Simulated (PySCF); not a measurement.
Compound: (H2Ga-mu-NHMe)2, C2H12Ga2N2.
Z-matrix (Å and degrees, PBE0-D3(BJ)/def2-SVP geometry), rows numbered from 1:
```
Ga
H   1  1.5732
H   1  1.5725  2  125.52
N   1  2.0199  2  109.30  3  -132.71
C   4  1.4625  1  117.46  2   131.83
Ga  4  2.0211  1   92.18  2  -105.45
H   6  1.5722  4  109.17  1  -113.66
H   6  1.5730  4  109.09  1   105.51
N   6  2.0203  4   87.66  1    -4.29
C   9  1.4630  1  117.09  2  -132.59
H   4  1.0199  1  109.72  2     6.28
H   5  1.1027  4  112.05  1   -63.99
H   5  1.1027  4  112.01  1   174.20
H   5  1.0999  4  109.65  1    55.16
H   9  1.0198  1  109.95  2    -7.04
H  10  1.0997  9  109.64  1   -53.64
H  10  1.1028  9  112.02  1  -172.75
H  10  1.1027  9  112.01  1    65.50
```

The closed-shell ground state was solved at several levels (PySCF, density fitting, gas phase). The calculation is non-relativistic and has no spin–orbit coupling, an omission that weighs most on gallium.

```tsv
level	basis functions	HOMO (eV)	LUMO (eV)	gap (eV)	dipole (D)
PBE/pcJ-1 (pcSseg-1 on Ga)	310	-6.20	-0.69	5.51	0.32
B3LYP/pcSseg-1 (pcSseg-2 on Ga)	254	-7.22	-0.40	6.82	0.32
PBE/pcSseg-1 (pcSseg-2 on Ga)	254	-6.16	-0.91	5.25	0.32
wB97X-D/def2-SVPD	252	-9.29	1.44	10.73	0.23
```

Q: What might PBE0/pcSseg-1 (pcSseg-2 on Ga) (254 basis functions) give for the same quantities?

A: HOMO -7.43 eV, LUMO -0.17 eV, gap 7.26 eV, dipole 0.32 D.

Q: Over all these levels, which gives the widest orbital gap and which the narrowest?

A: wB97X-D/def2-SVPD (range-separated hybrid) has the widest, 10.73 eV, and PBE/pcSseg-1 (pcSseg-2 on Ga) (GGA) the narrowest, 5.25 eV. Functional and basis both differ between the two, so the spread mixes both effects.

Q: In the pcSseg-1 (pcSseg-2 on Ga) basis, how does the gap go with the fixed share of exact exchange?

A: PBE (0 %) 5.25 eV; B3LYP (20 %) 6.82 eV; PBE0 (25 %) 7.26 eV. Each rise in the share widens the gap here.

Q: How far do the dipole and the HOMO energy spread over the levels?

A: The dipole runs from 0.23 to 0.32 D (mean 0.30 D) and the HOMO from -9.29 to -6.16 eV.

One conformer stands for the species.

Wall times with 18 atoms in the input: B3LYP/pcSseg-1 Ga:pcSseg-2 NMR shielding, 35 s; PBE0/pcSseg-1 Ga:pcSseg-2 NMR shielding, 49 s; PBE/pcSseg-1 Ga:pcSseg-2 NMR shielding, 54 s; PBE/pcJ-1 Ga:pcSseg-1 indirect spin-spin coupling, 58 s; TDDFT wB97X-D/def2-SVPD, 69 s. They ran on one thread of AMD EPYC 9R45. The times give a sense of scale, and aren't a controlled comparison. The hosts were shared, so the times are rough.
